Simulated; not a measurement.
Electron density at the nucleus (e/bohr^3) across the periodic table, ions of charge +4 in their NIST ground configurations, period by period with the f blocks last; some elements are not shown. Calculated with a radial shooting solver on a logarithmic mesh with Libxc functionals: scalar-relativistic Kohn-Sham, PBE, spin-unpolarised, spherical densities, finite nucleus; Fermi nuclear charge, rms radius of each element as measured or else 0.836 A^(1/3) + 0.57 fm.

C 126  N 211  O 332  F 478  Ne 663
Mg 1.17e+03  Al 1.51e+03  Si 1.91e+03  P 2.39e+03  S 2.97e+03  Cl 3.62e+03  Ar 4.37e+03
K 5.22e+03  Ca 6.2e+03  Sc 7.3e+03  Ti 8.54e+03  V 9.95e+03  Cr 1.15e+04  Mn 1.33e+04  Fe 1.52e+04  Co 1.74e+04  Ni 1.98e+04  Cu 2.24e+04  Zn 2.53e+04  Ga 2.85e+04  Ge 3.21e+04  As 3.6e+04  Se 4.03e+04  Br 4.5e+04  Kr 5.02e+04
Rb 5.58e+04  Sr 6.2e+04  Zr 7.61e+04  Nb 8.41e+04  Mo 9.27e+04  Tc 1.02e+05  Ru 1.12e+05  Rh 1.24e+05  Pd 1.36e+05  Ag 1.49e+05  Cd 1.64e+05  In 1.79e+05  Sn 1.97e+05  Sb 2.15e+05  Te 2.35e+05  I 2.57e+05  Xe 2.81e+05
Cs 3.07e+05  Ba 3.34e+05  Lu 1.18e+06  Hf 1.28e+06  Ta 1.39e+06  W 1.52e+06  Re 1.65e+06  Os 1.79e+06  Ir 1.95e+06  Pt 2.12e+06  Au 2.3e+06  Hg 2.5e+06  Tl 2.72e+06  Pb 2.95e+06  Bi 3.21e+06  Po 3.49e+06  At 3.81e+06  Rn 4.09e+06
Fr 4.46e+06  Ra 4.85e+06  Lr 1.78e+07  Rf 1.95e+07  Db 2.14e+07  Sg 2.34e+07  Bh 2.57e+07  Hs 2.82e+07
La 3.65e+05  Ce 3.98e+05  Pr 4.34e+05  Nd 4.72e+05  Pm 5.14e+05  Sm 5.57e+05  Eu 6.06e+05  Gd 6.58e+05  Tb 7.2e+05  Dy 7.78e+05  Ho 8.47e+05  Er 9.2e+05  Tm 1e+06  Yb 1.09e+06
Ac 5.31e+06  Th 5.73e+06  Pa 6.3e+06  U 6.77e+06  Np 7.47e+06  Pu 8.03e+06  Am 8.75e+06  Cm 9.65e+06  Bk 1.05e+07  Cf 1.15e+07  Es 1.26e+07  Fm 1.37e+07  Md 1.5e+07  No 1.64e+07

Cost: 101 timed runs behind this took 0.06 to 7.1 s of wall time each (median 0.26 s), on one thread (processor not recorded).
